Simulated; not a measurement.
The aim was a calculation of isocyanic acid (CHNO), singlet, at a GFN2-xTB geometry with B3LYP/6-31G** in the program.

The input:
Input:
```yaml
crystal:
  periodic: [false, false, false]
  atoms:
    - {symbol: N, position_ang: [-1.09019945, 0.19550444, 0.26322046]}
    - {symbol: C, position_ang: [0.04813358, -0.04939770, 0.01378604]}
    - {symbol: O, position_ang: [1.14545157, -0.10550804, -0.33882666]}
    - {symbol: H, position_ang: [-1.82101787, -0.22808056, 0.78535375]}
basis:
  gaussian:
  orbitals: 6-31G__.json
hamiltonian:
  xc: b3lyp
```
The basis file holds 6-31G** in the JSON format of the Basis Set Exchange.

The log (banner, timings and long lists left out):

```
Error: YAML parse error: error: line 9 column 11: `gaussian:` is empty; name the basis at `orbitals`, or remove the key
  --> <input>:9:11
   |
 7 |     - {symbol: H, position_ang: [-1.82101787, -0.22808056, 0.78535375]}
 8 | basis:
 9 |   gaussian:
   |           ^ `gaussian:` is empty; name the basis at `orbitals`, or remove the key
10 |   orbitals: 6-31G__.json
11 | hamiltonian:
   |
```

Question: Diagnose this run.

Answer: The block under gaussian lost its indent. The program stops before any SCF cycle: `Error: YAML parse error: error: line 9 column 11: 'gaussian:' is empty; name the basis at 'orbitals', or remove the key`. Mend: indent orbitals under gaussian.
Input:
```diff
   gaussian:
-  orbitals: 6-31G__.json
+    orbitals: 6-31G__.json
 hamiltonian:
```
The mended run converges to -168.67837 Eh.
